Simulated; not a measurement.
Reactions of CH7FGeSi (`C[SiH](F)[GeH3]`).

Program: an electronic-structure code. Geometries: PBE0-D4/def2-TZVP. ΔE: electronic, gas phase. CCSD(T)/CBS adds triple-zeta CCSD(T) − MP2 to the extrapolated MP2 energy (def2 sets, frozen cores). This one scheme is used for every species, atoms too. Functionals use def2-TZVPP. B3LYP here is the variant with VWN-RPA as its local correlation; programs differ in this. Open shells (•) are unrestricted, without spin–orbit coupling. Spin–orbit coupling would lower the free atoms: a little for C, F, Si; clearly for Ge. For As, Br, Ge, Mg, Se outer-core shells are correlated without core-valence functions, so the limit isn't a true one: a few kJ/mol of doubt a bond, and 10 to 20 or more in all where bonds break to atoms. Scalar relativity is left out up to krypton. One conformer a species, not always the lowest.

```json
{"reaction": "`C[SiH](F)[GeH3]` + `C[O][Mg][OH]` → `C[O][Mg][O]C` + `F[SiH2][GeH3]`", "CCSD(T)/CBS(def2) (eV)": "?"}
{"reaction": "`C[SiH](F)[GeH3]` + H–F → `F[SiH](F)[GeH3]` + CH₄", "CCSD(T)/CBS(def2) (eV)": "-1.48"}
{"reaction": "`C[SiH](F)[GeH3]` → `[CH3]`• + `F[SiH][GeH3]`•", "CCSD(T)/CBS(def2) (eV)": "4.14"}
{"reaction": "`C[SiH](F)[GeH3]` + H₂O → `C[SiH](O)F` + GeH₄", "CCSD(T)/CBS(def2) (eV)": "-1.08"}
{"reaction": "`C[SiH](F)[GeH3]` + `O[AsH2]` → `O[AsH][GeH3]` + `C[SiH2]F`", "CCSD(T)/CBS(def2) (eV)": "?"}
{"reaction": "`C[SiH](F)[GeH3]` → `[CH3][GeH3]` + `F[SiH]`", "CCSD(T)/CBS(def2) (eV)": "2.40"}
{"reaction": "`C[SiH](F)[GeH3]` + HBr → `C[SiH](F)Br` + GeH₄", "CCSD(T)/CBS(def2) (eV)": "-1.02"}
{"reaction": "`C[SiH](F)[GeH3]` + H₂ → `F[SiH2][GeH3]` + CH₄", "CCSD(T)/CBS(def2) (eV)": "-0.17"}
{"reaction": "`C[SiH](F)[GeH3]` → C• + F• + Ge• + 7 H• + Si•", "CCSD(T)/CBS(def2) (eV)": "?"}
{"reaction": "`C[SiH](F)[GeH3]` + `[SiH3][SeH]` → `[SiH3][Se][GeH3]` + `C[SiH2]F`", "CCSD(T)/CBS(def2) (eV)": "-0.56"}
```

Problem. Fill in the missing values. (Estimate.)

Solution. The program gave: `C[SiH](F)[GeH3]` + `C[O][Mg][OH]` → `C[O][Mg][O]C` + `F[SiH2][GeH3]`: +1.14 eV; `C[SiH](F)[GeH3]` + `O[AsH2]` → `O[AsH][GeH3]` + `C[SiH2]F`: -0.24 eV; `C[SiH](F)[GeH3]` → C• + F• + Ge• + 7 H• + Si•: +38.00 eV.

Largest T1 diagnostic: 0.015, for `F[SiH]`.

Wall-clock times of runs on species here (2 to 11 atoms): PBE0-D4/def2-TZVPP single point (22 runs), 0.05 to 3.2 s each on 2 to 4 threads; PBE0-D4/def2-TZVP relaxation (22 runs), 0.15 to 28 s each on 2 to 4 threads; CCSD(T)/def2-TZVPP single point (22 runs), 0.1 s to 3.1 min each on 2 to 4 threads, plus one NVIDIA H100 GPU for 2 of the runs; PBE0-D4/def2-TZVP vibrational analysis (22 runs), 0.15 s to 3 min each on 2 to 4 threads. They ran on various AMD EPYC, Arm Neoverse and Intel Xeon processors (where recorded). Some hosts and some GPUs were shared, and the program was a development build.
